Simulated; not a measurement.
A set of 12 reactions (carbene extrusion), with CCSD(T)/CBS values in kJ/mol:

| reaction | ΔE |
| --- | --- |
| `C#CCC` → `C#CC` + `[CH2]` (triplet) | 434.2 |
| `CN(C)[SiH](C)C` → `C[SiH2]N(C)C` + `[CH2]` (triplet) | 480.8 |
| `FC(F)(F)CC(F)(F)F` → `FC(F)(F)C(F)(F)F` + `[CH2]` (triplet) | 477.8 |
| `CC(C)[O][InH2]` → `[CH2]` (triplet) + `CC[O][InH2]` | 457.5 |
| `C[C](=N)[SnH3]` → `[CH2]` (triplet) + `N=[CH][SnH3]` | 464.7 |
| `C[OH+][AlH3-]` → `[CH2]` (triplet) + `[OH2+][AlH3-]` | 391.0 |
| `ClCC(Cl)CCl` → `ClCC(Cl)Cl` + `[CH2]` (triplet) | 452.1 |
| `C=CCN[SiH3]` → `C=CN[SiH3]` + `[CH2]` (triplet) | 411.1 |
| `[CH3][AlH][CH2]F` → `[CH3][AlH2]` + `[CH]F` | 377.6 |
| `C=CC(C)(C)C` → `C=CC(C)C` + `[CH2]` (triplet) | 444.8 |
| `C=CCCl` → `C=CCl` + `[CH2]` (triplet) | 439.8 |
| `[CH3][GeH2][C]#CF` → `[CH2]` (triplet) + `FC#[C][GeH3]` | 471.1 |

Isolated molecules relaxed with PBE0-D4/def2-TZVP; ΔE leaves out vibrations. CCSD(T)/CBS adds triple-zeta CCSD(T) − MP2 to the extrapolated MP2 energy (def2 sets, frozen cores). This one scheme is used for every species. DFT in def2-TZVPP. B3LYP here is the variant with VWN-RPA as its local correlation; programs differ in this. Triplets are unrestricted, without spin–orbit coupling. def2 core potentials past Kr. For Ge, In, Sn outer-core shells are correlated without core-valence functions, which leaves a few kJ/mol of doubt a bond. Scalar relativity is left out up to krypton. Each species was taken in one conformer, which may not be the lowest.

**Question.** Give the mean, mean absolute and largest difference (level minus CCSD(T)/CBS, kJ/mol) for: PBE0-D4, ωB97X-V, ωB97M-V, B2PLYP, PBE, r2SCAN, PBE0, B3LYP, MP2/def2-TZVPP, SCS-MP2/def2-TZVPP, CCSD/def2-TZVPP, CCSD(T)/def2-TZVPP, SCS-MP2/def2-QZVPP, CCSD/CBS(def2). (Best estimate.)

**Answer.** The program gave:
| level | mean | mean absolute | largest |
| --- | --- | --- | --- |
| PBE0-D4 | -2.4 | 6.3 | 23.5 |
| ωB97X-V | 8.9 | 8.9 | 15.9 |
| ωB97M-V | 1.1 | 1.5 | 4.3 |
| B2PLYP | -10.4 | 10.4 | -15.6 |
| PBE | -2.4 | 5.5 | 13.6 |
| r2SCAN | -22.6 | 26.0 | -34.4 |
| PBE0 | -8.2 | 11.4 | 19.3 |
| B3LYP | -18.9 | 18.9 | -28.7 |
| MP2/def2-TZVPP | 3.4 | 3.9 | 18.2 |
| SCS-MP2/def2-TZVPP | 1.9 | 2.0 | 4.0 |
| CCSD/def2-TZVPP | -21.5 | 21.5 | -25.8 |
| CCSD(T)/def2-TZVPP | -10.9 | 10.9 | -12.8 |
| SCS-MP2/def2-QZVPP | 9.3 | 9.3 | 10.9 |
| CCSD/CBS(def2) | -10.6 | 10.6 | -13.0 |

The largest T1 diagnostic in the set is 0.018, for `[CH]F` (customary mark 0.02).

CCSD(T)/CBS is a level of theory with its own doubt, and the functionals carry their triple-zeta basis error, so these figures describe this set and don't rank the functionals.

Wall-clock times of runs on species here (3 to 19 atoms): PBE0-D4/def2-TZVPP single point (26 runs), 0.5 to 11 s each on 2 to 4 threads, plus one NVIDIA H100 GPU for 6 of the runs; wB97M-V/def2-TZVPP single point (26 runs), 1.6 to 18 s each on 2 to 4 threads, plus one NVIDIA H100 GPU for 6 of the runs; PBE0-D4/def2-TZVP relaxation (26 runs), 2.4 to 75 s each on 2 to 4 threads, plus one NVIDIA H100 GPU for 8 of the runs; PBE0-D4/def2-TZVP vibrational analysis (22 runs), 1.9 s to 5.3 min each on 2 to 4 threads, plus one NVIDIA H100 GPU for 6 of the runs. They ran on various AMD EPYC, Arm Neoverse and Intel Xeon processors (where recorded). Some hosts and some GPUs were shared, and the program was a development build.
